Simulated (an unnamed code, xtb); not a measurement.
Final energies of GaF(OH)2, multiplicity 1 in kcal/mol relative to the start "trigonal planar", each level at its own relaxed geometry (xtb for GFN2-xTB, else the unnamed code in def2-TZVP; correlated levels with the program's default frozen cores; the unnamed code runs restricted). A few starts can't show that the lowest structure is among them.

MP2 started from a stationary point reached with B3LYP (VWN5)/def2-TZVP, and so inherits that basin.

The structure taken as zero, at frozen-core MP2/def2-TZVP:

```xyz
6

Ga     0.0825     0.0000    -0.0034
F      1.8351     0.0000    -0.0614
O     -0.7792     1.5396     0.0261
H     -0.1796     2.2962     0.0062
O     -0.7792    -1.5396     0.0261
H     -0.1796    -2.2962     0.0062
```
Charge 0, spin multiplicity 1.

```json
[
 {"start": "T-shaped, trans F/O", "ends at MP2 as": "same bonds, trigonal planar (Cs); against the zero: another conformation, F–Ga–O–H torsions 0/180° against 0°", "GFN2-xTB": "0.1", "PBE": "0.3", "B3LYP (VWN5)": "0.2", "MP2": "0.1"},
 {"start": "trigonal planar", "ends at MP2 as": "same bonds, trigonal planar (C2v)", "GFN2-xTB": "0.0", "PBE": "0.0", "B3LYP (VWN5)": "0.0", "MP2": "0.0"}
]
```
